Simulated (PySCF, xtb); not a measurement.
Ga(F)2(Cl)(OH2) (ClF₂GaH₂O), SMILES O.[F][Ga]([F])[Cl] (of its parts, which are bonded in the computed structure), neutral, multiplicity 1.

Harmonic wavenumbers (cm⁻¹) from xtb with GFN2-xTB at its own minimum, in rising order: 56, 66, 110, 129, 142, 180, 254, 364, 426, 440, 460, 497, 1418, 3454, 3476.

Problem. What does PySCF with PBE-D3(BJ)/def2-SVP give at its own minimum? (An estimate is asked for; the answer gives what the named calculation found.)

Solution. 77, 103, 137, 176, 194, 299, 344, 416, 598, 642, 659, 710, 1565, 3596, 3686. Paired by order, the mean absolute difference is 115 cm⁻¹ and the zero-point energies are 16.4 and 18.9 kcal/mol.
